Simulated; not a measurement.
Reaction (silylene formation by 1,1-elimination): `C[SiH2]C1[SiH2][SiH2]1` → `C1[SiH2][SiH2]1` + `C[SiH]`

Computed with an electronic-structure code on PBE0-D4/def2-TZVP structures; ΔE is electronic, products minus reactants. CBS: MP2 limit from def2 TZ/QZ plus the TZ coupled-cluster correction, frozen cores. This one scheme is used for every species. Functionals use def2-TZVPP. B3LYP here is the variant with VWN-RPA as its local correlation; programs differ in this. Each species was taken in one conformer, which may not be the lowest. Close contacts that the SMILES don't draw, and that count in the energies: H···Si 1.62 Å in `C[SiH2]C1[SiH2][SiH2]1`.

```csv
level,ΔE (eV),difference from CCSD(T)/CBS
PBE-D4,2.31,0.02
r2SCAN-D4,2.37,0.08
PBE0-D4,2.37,0.08
B3LYP-D4,2.23,-0.06
ωB97X-V,2.26,-0.03
ωB97M-V,2.31,0.02
B2PLYP,2.13,-0.16
PBE,2.12,-0.17
r2SCAN,2.32,0.03
PBE0,2.21,-0.08
B3LYP,1.94,-0.35
HF/def2-TZVPP,1.85,-0.44
MP2/def2-TZVPP,2.43,0.14
SCS-MP2/def2-TZVPP,2.28,-0.01
CCSD/def2-TZVPP,2.16,-0.13
CCSD(T)/def2-TZVPP,2.24,-0.05
HF/def2-QZVPP,1.85,-0.44
MP2/def2-QZVPP,2.46,0.17
SCS-MP2/def2-QZVPP,2.30,0.01
HF/CBS(def2),1.85,-0.44
MP2/CBS(def2),2.48,0.19
CCSD/CBS(def2),2.21,-0.08
CCSD(T)/CBS,2.29,0
```

Largest T1 diagnostic among the species: 0.014.

From PBE to PBE0 (25 % exact exchange), in def2-TZVPP and without D4, ΔE moves by +0.08 eV. In def2-TZVPP, CCSD(T) changes the Hartree–Fock value by +0.40 eV (the triples alone add +0.08 eV) and MP2 changes it by +0.59 eV.

CCSD(T)/CBS has its own doubt, a few kJ/mol and more with outer-core shells, so smaller differences from it don't rank the levels.

Wall-clock times of runs on species here (6 to 15 atoms): PBE0-D4/def2-TZVPP single point (3 runs), 0.9 to 3 s each on 2 threads, plus one NVIDIA H100 GPU for one of the runs; CCSD(T)/def2-QZVPP single point, 3.9 min on 2 threads. They ran on AMD EPYC 7B13 or AMD EPYC 7R13 (where recorded). Some hosts and some GPUs were shared with other jobs. The program was a development build.
